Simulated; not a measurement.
Consider the ligand exchange at the Si–C bond: `B[SiH2][CH2][InH2]` + `N[SiH3]` → `B[SiH2]N[SiH3]` + `[CH3][InH2]`.

Isolated molecules relaxed with PBE0-D4/def2-TZVP; ΔE leaves out vibrations. CBS: MP2 limit from def2 TZ/QZ plus the TZ coupled-cluster correction, frozen cores. This one scheme is used for every species. DFT in def2-TZVPP. B3LYP here is the variant with VWN-RPA as its local correlation; programs differ in this. def2 core potentials past Kr. For In outer-core shells are correlated without core-valence functions, which leaves a few kJ/mol of doubt a bond. One conformer a species, not always the lowest.

CCSD(T)/CBS gives -0.39 eV.

Question: Another level gave -0.44 eV. Which?
A. PBE-D4/def2-TZVPP
B. ωB97M-V/def2-TZVPP
C. HF/def2-TZVPP
D. B3LYP/def2-TZVPP

Answer: B. ωB97M-V -0.44, HF/def2-TZVPP -0.66, PBE-D4 -0.38, B3LYP -0.54 eV.

Largest T1 diagnostic among the species: 0.013.

In def2-TZVPP, CCSD(T) changes the Hartree–Fock value by +0.22 eV (the triples alone add +0.03 eV) and MP2 changes it by +0.22 eV. The D4 term adds +0.04 eV with B3LYP and +0.02 eV with PBE0; it sums over pairs of atoms, weighted by their polarisabilities, and B3LYP, whose exchange is more repulsive, gets the larger term.

CCSD(T)/CBS has its own doubt, a few kJ/mol and more with outer-core shells, so smaller differences from it don't rank the levels.

Wall times of runs on species here (7 to 12 atoms): PBE-D4/def2-TZVPP single point (4 runs), 0.65 to 2.9 s each; PBE0-D4/def2-TZVP vibrational analysis (3 runs), 15 s to 2.2 min each. They ran on 2 to 4 threads of various AMD EPYC and Arm Neoverse processors (where recorded). Some hosts were shared, so the times are rough. The program was a development build.
